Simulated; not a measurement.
Compare A (`C/C([SiH3])=C(/O)F`) with its isomer B (`C[Si]1(F)CCO1`).

Gas-phase electronic energies from the program, PBE0-D4/def2-TZVP geometries. CBS: MP2 limit from def2 TZ/QZ plus the TZ coupled-cluster correction, frozen cores. DFT in def2-TZVPP. B3LYP here is the variant with VWN-RPA as its local correlation; programs differ in this. One conformer a species, not always the lowest.

**Question.** Which isomer does CCSD(T)/CBS put lower? Give the gap. (Best estimate.)

**Answer.** Computed: B, by 88.6 kcal/mol.

**Question.** Give E(B) − E(A) in kcal/mol with B2PLYP, PBE0-D4, MP2/def2-TZVPP, B3LYP, PBE-D4, r2SCAN-D4, ωB97M-V. (An estimate is asked.)

**Answer.** The program gave: B2PLYP -86.2, PBE0-D4 -83.9, MP2/def2-TZVPP -90.5, B3LYP -83.1, PBE-D4 -79.8, r2SCAN-D4 -84.7, ωB97M-V -87.1. None reverses the order clearly.

Largest T1 diagnostic: 0.012.

From PBE to PBE0 (25 % exact exchange), in def2-TZVPP and without D4, E(B) − E(A) moves by −4.2 kcal/mol.

Wall-clock times of runs on species here: PBE0-D4/def2-TZVP relaxation (2 runs), 12 to 20 s each. They ran on one NVIDIA H100 GPU, with 2 threads of AMD EPYC 7R13. Shared hosts and GPUs; development build.
